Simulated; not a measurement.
Exchange energies: the exact (Fock) value of the Kohn-Sham orbitals and density-functional approximations, in hartree. Species: Am [Rn] 5f7 7s2; B3+ [He]. All-electron calculation, non-relativistic Kohn-Sham, r2SCAN, spin-polarised, spherical densities, point nucleus; meta-GGA in the generalised Kohn-Sham scheme. Program: a radial shooting solver on a logarithmic mesh with Libxc functionals. Every spin shell is full or empty, so the densities are truly spherical. Functionals are evaluated on that one density, not self-consistently.

[
 {"functional": "exact", "Am": "-454.834", "B3+": "-2.89799"},
 {"functional": "LDA", "Am": "-438.80", "B3+": "-2.4900"},
 {"functional": "B88", "Am": "-455.08", "B3+": "-2.8818"},
 {"functional": "RPBE", "Am": "-453.77", "B3+": "-2.8963"},
 {"functional": "PW91", "Am": "-455.00", "B3+": "-2.8560"},
 {"functional": "PW86", "Am": "-452.81", "B3+": "-2.8993"},
 {"functional": "WC", "Am": "-452.19", "B3+": "-2.7893"},
 {"functional": "SOGGA", "Am": "-447.16", "B3+": "-2.7155"},
 {"functional": "B86b", "Am": "-454.76", "B3+": "-2.8749"},
 {"functional": "EV93", "Am": "-452.31", "B3+": "-3.0177"},
 {"functional": "APBE", "Am": "-455.79", "B3+": "-2.8925"},
 {"functional": "revTPSS", "Am": "-450.77", "B3+": "-2.9019"},
 {"functional": "SCAN", "Am": "-454.89", "B3+": "-2.9030"},
 {"functional": "r2SCAN", "Am": "-453.83", "B3+": "-2.9030"},
 {"functional": "MS2", "Am": "-451.77", "B3+": "-2.9047"},
 {"functional": "Tao-Mo", "Am": "-451.06", "B3+": "-2.9048"}
]

Time and hardware: of two timed runs behind this, the shorter took 0.06 s of wall time and the longer 0.84 s, on one thread (processor not recorded).
